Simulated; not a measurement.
Isoelectronic series with 62 electrons, all held in the configuration [Xe] 4f6 6s2, which need not be the ground one along the series. All-electron calculation, scalar-relativistic Kohn-Sham, PBE, spin-polarised, spherical densities, finite nucleus; open shells are filled with parallel spins first (spin-orbit coupling, left out, can overturn this in heavy ions); Fermi nuclear charge, rms radius of each element as measured or else 0.836 A^(1/3) + 0.57 fm. Program: a radial shooting solver on a logarithmic mesh with Libxc functionals. Total energies (hartree) and orbital eigenvalues (eV):

| ion | E (hartree) | 6s down | 4f up | 6s up |
|---|---|---|---|---|
| Sm | -10426.7492 | -3.4328 | -3.6695 | -3.6729 |
| Gd2+ | -11269.3534 | -17.9370 | -37.0587 | -18.2712 |
| Dy4+ | -12150.9234 | -37.7410 | -82.1014 | -38.1772 |
| Er6+ | -13071.8455 | -61.9751 | -136.4612 | -62.5052 |
| Yb8+ | -14032.6026 | -90.3018 | -199.2468 | -90.9193 |
| Hf10+ | -15033.8108 | -122.5476 | -269.9739 | -123.2482 |
| W12+ | -16076.1343 | -158.6162 | -348.3412 | -159.3970 |
| Os14+ | -17160.2642 | -198.4550 | -434.1458 | -199.3145 |
| Pt16+ | -18287.0449 | -242.0406 | -527.2427 | -242.9778 |
| Hg18+ | -19457.2776 | -289.3688 | -627.5247 | -290.3833 |
| Pb20+ | -20671.9145 | -340.4512 | -734.9098 | -341.5428 |
| Po22+ | -21931.9057 | -395.3107 | -849.3336 | -396.4798 |
| Rn24+ | -23238.1999 | -453.9794 | -970.7455 | -455.2264 |
| Ra26+ | -24592.3613 | -516.5063 | -1099.101 | -517.8319 |

4f up drops below 6s up between Sm and Gd2+.

Timing: 14 timed runs behind this needed 0.19 to 0.2 s of wall time each (median 0.2 s), on one thread (processor not recorded).
